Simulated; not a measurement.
B2H6OSi can be A, `B[SiH](B)O`, or B, `BB[SiH2]O`.

Gas-phase electronic energies from the program, PBE0-D4/def2-TZVP geometries. CBS: MP2 limit from def2 TZ/QZ plus the TZ coupled-cluster correction, frozen cores. Functionals use def2-TZVPP. B3LYP here is the variant with VWN-RPA as its local correlation; programs differ in this. Each species was taken in one conformer, which may not be the lowest. Close contacts that the SMILES don't draw, and that count in the energies: H···B 1.34 Å in `BB[SiH2]O`.

A:

Z-matrix (Å, degrees):
```
Si
B 1 1.997
O 1 1.659 2 111.1
B 1 2.004 2 108.8 3 -129.4
H 1 1.506 2 106.1 3 120.4
H 2 1.196 1 118.4 3 -172.8
H 2 1.195 1 123.4 3 8.5
H 3 0.958 1 117.1 2 -170.6
H 4 1.197 1 118.7 2 -53.9
H 4 1.197 1 123.8 2 126.8
```

B:

```xyz
10

B    -0.2238    1.1672   -0.7490
B    -0.3893    1.0630    0.7013
Si    0.0396   -0.9378   -0.0106
O     1.6086   -1.1766    0.4273
H    -0.1872    1.2135   -1.9244
H    -1.4185    1.2390   -0.1464
H    -0.6015    1.0434    1.8599
H    -0.2279   -1.4524   -1.3801
H    -0.8046   -1.7225    0.9213
H     2.2045   -0.4367    0.3006
```

(1) Which isomer does CCSD(T)/CBS put lower? Give the gap. (Best estimate.)

(2) Give E(B) − E(A) in kcal/mol with B3LYP, BLYP-D4, HF/def2-TZVPP, B2PLYP, LDA (SPW92), CCSD(T)/def2-TZVPP, MP2/def2-TZVPP. (Estimate.)

(3) Does the order hold for the free energy at 298.15 K (harmonic terms from PBE0-D4)? (Estimate.)

Largest T1 diagnostic: 0.014.

Results:

(1) Computed: B, by 12.8 kcal/mol.

(2) Computed: B3LYP -8.6, BLYP-D4 -10.3, HF/def2-TZVPP 7.6, B2PLYP -10.4, LDA (SPW92) -25.7, CCSD(T)/def2-TZVPP -11.3, MP2/def2-TZVPP -15.4. The order is the other way round with HF/def2-TZVPP.

(3) The program gave: Yes: G(B) − G(A) = -11.4 kcal/mol, for one conformer each.

From BLYP to BHLYP (50 % exact exchange), in def2-TZVPP and without D4, E(B) − E(A) moves by +4.6 kcal/mol. At CCSD(T), def2-SVP lies +3.8 kcal/mol from the extrapolated value and def2-TZVPP +1.4 kcal/mol.

Wall-clock times of runs on species here (10 atoms): CCSD(T)/def2-SVP single point (2 runs), 2.5 to 4.8 s each; BLYP-D4/def2-TZVPP single point (2 runs), 2.4 to 5.5 s each; PBE0-D4/def2-TZVPP single point (2 runs), 2.8 to 5.5 s each; PBE0-D4/def2-TZVP relaxation (2 runs), 35 to 77 s each; CCSD(T)/def2-TZVPP single point (2 runs), 65 to 71 s each; PBE0-D4/def2-TZVP vibrational analysis (2 runs), 1.9 to 3.1 min each. They ran on 2 threads of Arm Neoverse V2 or Intel Xeon Platinum 8259CL. The hosts were shared, so the times are rough. The program was a development build.
